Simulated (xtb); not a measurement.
xtb was given this input:
```
$ xtb mol.xyz --gfn 2 --chrg 1 --alpb chcl3 --json

# file mol.xyz
7

F      2.04944693    -1.47235816     0.08534643
Si     1.23879677    -0.14197711     0.01205222
F      2.31472803     0.98550647    -0.04243989
Si    -1.08574000     0.11710819    -0.00831115
F     -1.60082631    -0.31880418     1.39506851
F     -1.37063872     1.62311147    -0.28422639
F     -1.63079822    -0.77877064    -1.15956810
```

### Question
What does this run give for the total energy, partial charges in atom order, HOMO-LUMO gap?

### Answer

| Property | Result |
|---|---|
| total energy | -26.985975 Ha |
| partial charges in atom order | F1 -0.04, Si2 0.78, F3 -0.04, Si4 0.70, F5 -0.13, F6 -0.13, F7 -0.13 |
| HOMO-LUMO gap | 4.32 eV |
